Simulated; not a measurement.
Results of a calculation; reference values are marked as such.
Db, configuration [Rn] 5f14 6d3 7s2.

Level of theory: Dirac Kohn-Sham, exchange-only PBE, spin-unpolarised, spherical densities, finite nucleus; open shells fill j = l - 1/2 first; Fermi nuclear charge, rms radius 5.96 fm (estimated from 0.836 A^(1/3) + 0.57 fm) (a radial shooting solver on a logarithmic mesh with Libxc functionals).

Energy parts (hartree):
| part | energy |
|---|---|
| total | -39712.4889 |
| kinetic | 53122.3987 |
| electron-nucleus | -106700.2565 |
| Hartree | 14475.7358 |
| exchange | -610.3668 |

Orbitals (lengths in bohr, moments of r in powers of bohr):
orbital  occ.  eigenvalue (hartree)      <r^2>   <1/r>       <r^4>  small-component weight
1s1/2       2             -5919.395  0.0001759   159.1   9.346e-08                1.75e-01
2s1/2       2             -1166.218   0.002528   41.68  0.00001173                4.24e-02
2p1/2       2             -1132.398   0.001673   41.91   6.344e-06                4.28e-02
2p3/2       4             -854.1444   0.002825   26.61  0.00001576                3.38e-02
3s1/2       2             -306.3246    0.01652   14.85   0.0004183                1.48e-02
3p1/2       2             -290.2116    0.01457   14.82   0.0003433                1.49e-02
3p3/2       4             -223.9382    0.02056   10.75   0.0006625                1.22e-02
3d3/2       4             -198.6722    0.01516   10.65   0.0004047                1.21e-02
3d5/2       6             -186.4736    0.01671   9.961   0.0004821                1.15e-02
4s1/2       2             -83.90193    0.07478   6.357    0.007999                5.65e-03
4p1/2       2             -76.22412    0.07318   6.262    0.007839                5.57e-03
4p3/2       4             -57.84479    0.09803   4.872     0.01391                4.54e-03
4d3/2       4             -45.80698    0.09432   4.703     0.01356                4.32e-03
4d5/2       6             -42.65005     0.1017   4.459     0.01568                4.09e-03
4f5/2       6             -26.79514    0.08960   4.233     0.01373                3.74e-03
4f7/2       8             -25.89357    0.09291   4.141     0.01470                3.65e-03
5s1/2       2             -20.03622     0.2982   2.911      0.1239                2.04e-03
5p1/2       2             -16.74983     0.3139   2.803      0.1395                1.93e-03
5p3/2       4             -11.77954     0.4205   2.264      0.2509                1.53e-03
5d3/2       4              -6.98236     0.4943   2.049      0.3638                1.30e-03
5d5/2       6              -6.25822     0.5361   1.948      0.4291                1.21e-03
6s1/2       2              -2.98833      1.389   1.227       2.768                5.21e-04
6p1/2       2              -1.94619      1.683   1.104       4.207                4.30e-04
6p3/2       4              -1.11966      2.532  0.8662       9.793                2.84e-04
5f5/2       6              -0.84709     0.9481   1.483       1.747                7.44e-04
5f7/2       8              -0.72489      1.011   1.439       2.029                7.08e-04
7s1/2       2              -0.19908      11.89  0.3936       232.6                5.67e-05
6d3/2       3              -0.09026      7.966  0.5257       147.9                1.02e-04
6d5/2       0              -0.05269      10.91  0.4640       308.2                7.92e-05

The highest occupied level is 6d3/2 at -2.456 eV. For comparison, the ionisation energy in NIST's Atomic Spectra Database is 6.8 eV (theoretical). In exact Kohn-Sham theory the highest level is minus the ionisation energy, but local and semilocal functionals leave it too shallow, through self-interaction and a potential that decays too fast; potentials with the right tail come closer. The electron density at the nucleus is 1.878e+07 e/bohr^3. Summed over all electrons, <r^2> = 89.10 bohr^2, which gives a Langevin (diamagnetic) susceptibility term of -70.6 x 10^-6 cm^3/mol.

Beside tabulated values, note that spin-unpolarised runs miss the spin-polarisation part of the exchange energy of open shells.

The run behind this took 0.2 s on one thread (processor not recorded).
